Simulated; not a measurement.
Mg V, configuration [He] 2s2 2p3.75 3p0.25 (fractional occupations, a model configuration). All-electron calculation, scalar-relativistic Kohn-Sham, SCAN, spin-polarised, spherical densities, finite nucleus; open shells are filled with parallel spins first; meta-GGA in the generalised Kohn-Sham scheme; Fermi nuclear charge, rms radius 3.057 fm. Program: a radial shooting solver on a logarithmic mesh with Libxc functionals.

Normalised radial functions P(r) = r R(r), r in bohr:

```
   r/bohr * 1s down, o 2s down, + 3p up (the largest magnitude, 2.5, reaches the edge; | marks zero, & curves that meet)
 0.004173                             +o *
 0.004705                             +o  *
 0.005263                             +o  *
 0.005934                             +o   *
 0.006637                             +o   *
 0.007483                             + o   *
 0.008437                             + o    *
 0.009437                             + o    *
  0.01064                             + o     *
    0.012                             + o      *
  0.01342                             +  o      *
  0.01513                             +  o       *
  0.01692                             +  o        *
  0.01908                             +   o        *
  0.02151                             +   o          *
  0.02406                             +   o           *
  0.02713                             +    o           *
  0.03059                             +    o             *
  0.03421                             +    o              *
  0.03858                             +     o              *
  0.04315                             +     o                *
  0.04865                             +     o                 *
  0.05485                             |+    o                  *
  0.06135                             |+    o                   *
  0.06917                             |+    o                   *
  0.07737                             |+    o                    *
  0.08724                             |+    o                    *
  0.09836                             |+    o                    *
     0.11                             | +  o                    *
    0.124                             | + o                    *
   0.1399                             | +o                   *
   0.1564                             | o+                  *
   0.1764                             o  +               *
   0.1973                           o |  +             *
   0.2224                          o  |   +         *
   0.2508                       o     |   +       *
   0.2805                      o      |   +    *
   0.3163                    o        |   +  *
   0.3566                  o          |   +*
   0.3989                 o           |   &
   0.4497                o            | * +
    0.503               o             |* +
   0.5672               o             |* +
   0.6395                o            * +
   0.7153                 o           *+
   0.8064                  o         +*
    0.902                    o      + *
    1.017                      o  +   *
    1.147                       o+    *
    1.283                       + o   *
    1.446                     +    o  *
     1.63                     +     o *
    1.824                     +      o*
    2.056                     +      o*
      2.3                      +      &
    2.593                       +     &
    2.924                        +    &
     3.27                         +   &
    3.687                           + &
    4.157                            +&
     4.65                            +&
    5.243                             &
    5.864                             &
    6.612                             &
```

1s down: eigenvalue -1372.4 eV, 0 radial nodes, <r> = 0.130 bohr, 90 % of the charge inside 0.232 bohr. 2s down: eigenvalue -162.84 eV, 1 radial node at r = 0.178 bohr, <r> = 0.650 bohr, 90 % of the charge inside 1.02 bohr. 3p up: eigenvalue -40.165 eV, 1 radial node at r = 0.753 bohr, <r> = 2.01 bohr, 90 % of the charge inside 2.98 bohr.

The run behind this took 0.16 s of wall time on one thread (processor not recorded).
